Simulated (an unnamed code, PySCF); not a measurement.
B(Me)2(vinyl) (C4H9B), SMILES C=CB(C)C. Atoms are numbered in the order given.

```xyz
14

B      0.2143     0.3662     0.1495
C      1.3940     1.3865    -0.0863
H      2.3381     0.8331     0.0957
H      1.3975     2.2586     0.5858
H      1.4568     1.7327    -1.1322
C     -0.6222     0.4467     1.4824
H     -1.3347    -0.3709     1.6669
H     -1.1936     1.3950     1.4683
H      0.0491     0.5317     2.3556
C     -0.0655    -0.7067    -0.9554
C     -1.0144    -1.6562    -0.8732
H      0.5442    -0.6950    -1.8704
H     -1.1876    -2.3907    -1.6682
H     -1.6665    -1.7393     0.0031
```
Charge 0, spin multiplicity 1.

Geometry optimised at B3LYP-D3(BJ)/def2-SVP. The values are those of a single conformer.

Two levels are set side by side: PBE-D3(BJ)/def2-SVP (unnamed code) and B3LYP-D3(BJ)/def2-SVP (unnamed code). Each level has its own optimised geometry; the coordinates shown are those of the second. Frequencies come from the Hessian of PySCF at each geometry. Differences are taken from unrounded values.

```tsv
quantity	B3LYP-D3(BJ)
mean bond length (Å)	1.229
bond B1–C2 (Å)	1.577
bond B1–C6 (Å)	1.576
bond B1–C10 (Å)	1.565
bond C10–C11 (Å)	1.345
bond C2–H3 (Å)	1.109
bond C2–H4 (Å)	1.101
bond C2–H5 (Å)	1.104
bond C6–H7 (Å)	1.100
bond C6–H8 (Å)	1.107
bond C6–H9 (Å)	1.105
bond C10–H12 (Å)	1.100
bond C11–H13 (Å)	1.096
bond C11–H14 (Å)	1.095
highest harmonic wavenumber (cm⁻¹)	3207
mean harmonic wavenumber (cm⁻¹)	1448
zero-point energy (kcal/mol)	74.51
```

Problem. What does PBE-D3(BJ) give, and how far is it from B3LYP-D3(BJ)? (Estimate from the structure and the level; the computed values follow.)

Solution. 
| quantity | PBE-D3(BJ) | PBE-D3(BJ) minus B3LYP-D3(BJ) |
|---|---|---|
| mean bond length (Å) | 1.236 | 0.007 |
| bond B1–C2 (Å) | 1.580 | 0.002 |
| bond B1–C6 (Å) | 1.578 | 0.002 |
| bond B1–C10 (Å) | 1.570 | 0.004 |
| bond C10–C11 (Å) | 1.353 | 0.008 |
| bond C2–H3 (Å) | 1.117 | 0.007 |
| bond C2–H4 (Å) | 1.108 | 0.007 |
| bond C2–H5 (Å) | 1.111 | 0.007 |
| bond C6–H7 (Å) | 1.108 | 0.008 |
| bond C6–H8 (Å) | 1.114 | 0.007 |
| bond C6–H9 (Å) | 1.112 | 0.007 |
| bond C10–H12 (Å) | 1.108 | 0.008 |
| bond C11–H13 (Å) | 1.104 | 0.008 |
| bond C11–H14 (Å) | 1.104 | 0.009 |
| highest harmonic wavenumber (cm⁻¹) | 3139 | -68 |
| mean harmonic wavenumber (cm⁻¹) | 1410 | -38 |
| zero-point energy (kcal/mol) | 72.56 | -1.95 |

GGA bonds tend to be longer and softer than those of functionals with exact exchange. Differences between two approximate levels are no errors against the true value.
